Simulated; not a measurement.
What each rung costs, and what it gives

Saddle point of CH₇BO₂S, closed shell (BH₃SO₂ ([OH][B]([OH])[SH]) + CH₄ → CH₅BO₂ ([CH3][B]([OH])[OH]) + H₂S; bonds formed: B1–C6, S2–H5; bonds broken: B1–S2, H5–C6), PBE0-D4/def2-TZVP structure:

B1  (-0.359, -0.280, -0.166)
S2  (1.092, 0.180, -1.734)
O3  (-0.117, -1.557, 0.320)
O4  (-1.582, 0.175, -0.651)
H5  (0.723, 0.652, -0.143)
C6  (0.169, 0.827, 1.104)
H7  (1.984, -0.720, -1.292)
H8  (-0.626, -2.218, -0.153)
H9  (-1.730, -0.050, -1.571)
H10  (1.033, 0.516, 1.688)
H11  (0.154, 1.906, 0.943)
H12  (-0.739, 0.568, 1.655)
(Å)

Barriers are electronic and count from the start structure reached by relaxing down the imaginary mode.

Program: an electronic-structure code. Basis: as named in each row. Cores are frozen in the correlated methods. B3LYP uses VWN-RPA correlation. Extrapolation: Hartree–Fock as exp(−7.88 √X), correlation as X^−2.97.

Times are rough, for one single point on 8 threads of a shared host (Arm Neoverse V2).

The estimate by CCSD(T) at an estimated basis limit (MP2 extrapolated from triple and quadruple zeta, plus CCSD(T) − MP2 in triple zeta) is 255.0 kJ/mol.

```tsv
method	basis	time (s)	barrier (kJ/mol)	method less estimate
HF	STO-3G	under 1	486.4	231.4
PBE-D4	STO-3G	under 1	349.1	94.1
SPW92	def2-SVP	under 1	162.8	-92.2
B3LYP-D4	6-31G	under 1	261.8	6.8
PBE-D4	def2-SVP	under 1	204.1	-51.0
PBE0-D4	def2-SVP	under 1	222.7	-32.3
SPW92	def2-TZVPP	under 1	175.6	-79.4
PBE-D4	def2-TZVPP	1	215.0	-40.1
BLYP-D4	def2-TZVPP	1	242.2	-12.8
B3LYP-D4	def2-TZVPP	2	254.2	-0.9
BHLYP-D4	def2-TZVPP	2	276.2	21.2
PBE0-D4	def2-TZVPP	2	231.5	-23.5
CAM-B3LYP-D4	def2-TZVPP	2	260.4	5.3
wB97M-V	def2-SVP	2	237.5	-17.5
r2SCAN-D4	def2-TZVPP	2	229.4	-25.6
r2SCAN0-D4	def2-TZVPP	3	240.4	-14.7
B2PLYP	def2-TZVPP	3	260.3	5.2
PBE-QIDH	def2-TZVPP	3	245.0	-10.1
CCSD(T)	def2-SVP	3	267.2	12.2
RPA on PBE	def2-TZVPP	4	257.9	2.8
wB97X-V	def2-TZVPP	4	255.8	0.7
wB97M-V	def2-TZVPP	5	250.7	-4.4
B97M-V	def2-TZVPP	5	250.1	-5.0
MP2	def2-QZVPP	17	245.4	-9.6
CCSD(T)	def2-TZVPP	110	257.1	2.0
```

All methods are single points on the PBE0-D4 structures.

The T1 diagnostic stays at or below 0.012.

Labels in which every atom is bracketed show which atoms are joined, not bond orders.
